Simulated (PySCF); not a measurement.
## Spinor energies of Bh⁶⁹⁺ (bohrium, charge +69)

Start: [Kr] 4d2; 4d3/2 filled at m_j = +1/2, +3/2. Calculated with PySCF 2.14 in an even-tempered Gaussian basis (15 s from 14 bohr⁻², ratio 2.8; 14 p from 18 bohr⁻², ratio 2.8; 9 d from 18 bohr⁻², ratio 2.8; 3 f from 66 bohr⁻², ratio 3): generalised Hartree-Fock with the X2C-1e Hamiltonian and a Gaussian nucleus; one run each with spin-orbit coupling (SO) switched off, then screened by Boettger's factors.

```tsv
spinor shell	electrons	ε, spin-free (eV)	ε, screened SO (eV)	weight of nominal j (screened SO)	rms radius, screened SO (bohr)
1s1/2	2	-174568.7	-174338.5	1.000	0.0118
2s1/2	2	-38491.1	-38412.5	1.000	0.0483
2p1/2	2	-30979.0	-37386.2	1.000	0.0397
2p3/2	4	-30979.0	-29003.2	1.000	0.0514
3s1/2	2	-13367.1	-13338.0	1.000	0.123
3p1/2	2	-11300.3	-12878.6	1.000	0.116
3p3/2	4	-11300.3	-10785.2	1.000	0.138
3d3/2	4	-9900.4	-10121.9	1.000	0.118
3d5/2	6	-9900.4	-9731.9	1.000	0.123
4s1/2	2	-6271.7	-6261.0	1.000	0.258
4p1/2	2	-5530.8	-6068.9	1.000	0.250
4p3/2	4	-5530.8	-5351.0	1.000	0.281
4d3/2	2	-5003.8	-5076.8	1.000	0.267
```

```json
{"quantity": "E (hartree)", "spin-free": "-37230.99972", "screened SO": "-37494.19591"}
{"quantity": "M_J", "spin-free": "2", "screened SO": "2"}
{"quantity": "⟨J²⟩", "spin-free": "8.000", "screened SO": "6.001"}
{"quantity": "⟨L²⟩", "spin-free": "12.000", "screened SO": "10.385"}
{"quantity": "⟨S²⟩", "spin-free": "2.000", "screened SO": "1.914"}
```

Each row is a mean over spinors that exchange with the open shell spreads, by up to 28.372 eV (4p1/2).

Breit and QED terms are absent; they matter most for the inner s and p1/2 levels.

Densities and radii are taken from the X2C orbitals without a picture-change correction, which distorts them close to the nucleus.

Without spin-orbit coupling the j labels of p, d and f shells carry no meaning; the spin-free column gives the mean over the occupied spinors of each nl shell, and its ⟨J²⟩ belongs to a mixture of degenerate components.

Time and hardware: of two timed runs behind this, the shorter took 11 s of wall time and the longer 24 s, on one thread of Arm Neoverse N1. The hosts were shared with other jobs, which can slow a run. Work shared with other runs, such as the integrals, isn't counted.
